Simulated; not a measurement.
All-electron atom: Og in [Rn] 5f14 6d10 7s2 7p5.75 7d0.25 (fractional occupations, a model configuration).

Method: scalar-relativistic Kohn-Sham, SCAN, spin-unpolarised, spherical densities, finite nucleus; meta-GGA in the generalised Kohn-Sham scheme; Fermi nuclear charge, rms radius 6.14 fm (estimated from 0.836 A^(1/3) + 0.57 fm); computed with a radial shooting solver on a logarithmic mesh with Libxc functionals.

Energy parts (eV):
part                       energy
total                 -1473913.36
kinetic                2057057.31
electron-nucleus      -4022578.37
Hartree                 512189.17
exchange-correlation    -20581.48

Orbitals (lengths in bohr, moments of r in powers of bohr; <r^-3> diverges for s and p1/2; r(max) is where P^2 peaks):
| orbital | occ. | eigenvalue (eV) | r(max) | <r^2> | <r^-3> |
|---|---|---|---|---|---|
| 1s | 2 | -222901.7 | 0.004485 | 0.0001153 | - |
| 2s | 2 | -46724.82 | 0.03066 | 0.001662 | - |
| 2p | 6 | -33600.27 | 0.02959 | 0.001857 | 151100 |
| 3s | 2 | -12721.61 | 0.08992 | 0.01097 | - |
| 3p | 6 | -9241.600 | 0.1005 | 0.01389 | 40780 |
| 3d | 10 | -7362.073 | 0.08396 | 0.01203 | 3266 |
| 4s | 2 | -3759.330 | 0.2001 | 0.04895 | - |
| 4p | 6 | -2635.840 | 0.2287 | 0.06450 | 12130 |
| 4d | 10 | -1919.840 | 0.2321 | 0.06995 | 924.0 |
| 4f | 14 | -1287.098 | 0.1950 | 0.06246 | 216.2 |
| 5s | 2 | -1042.109 | 0.3965 | 0.1857 | - |
| 5p | 6 | -664.5625 | 0.4619 | 0.2556 | 3592 |
| 5d | 10 | -397.2993 | 0.5056 | 0.3225 | 248.3 |
| 5f | 14 | -157.4528 | 0.5444 | 0.4296 | 45.83 |
| 6s | 2 | -222.5969 | 0.7691 | 0.7212 | - |
| 6p | 6 | -114.0452 | 0.9358 | 1.119 | 813.4 |
| 6d | 10 | -38.1933 | 1.145 | 1.908 | 40.62 |
| 7s | 2 | -29.4880 | 1.622 | 3.659 | - |
| 7p | 5.75 | -8.9633 | 2.265 | 7.931 | 93.89 |
| 7d | 0.25 | -0.2400 | 25.57 | 693.4 | 0.003988 |

The highest occupied level is 7d at -0.240 eV. The electron density at the nucleus is 7.181e+07 e/bohr^3 (large components only). Summed over all electrons, <r^2> = 266.9 bohr^2, which gives a Langevin (diamagnetic) susceptibility term of -211 x 10^-6 cm^3/mol. The density falls to 0.001 e/bohr^3 at r = 4.68 bohr.

Time and hardware: the calculation behind this took 0.42 s on one thread (processor not recorded).
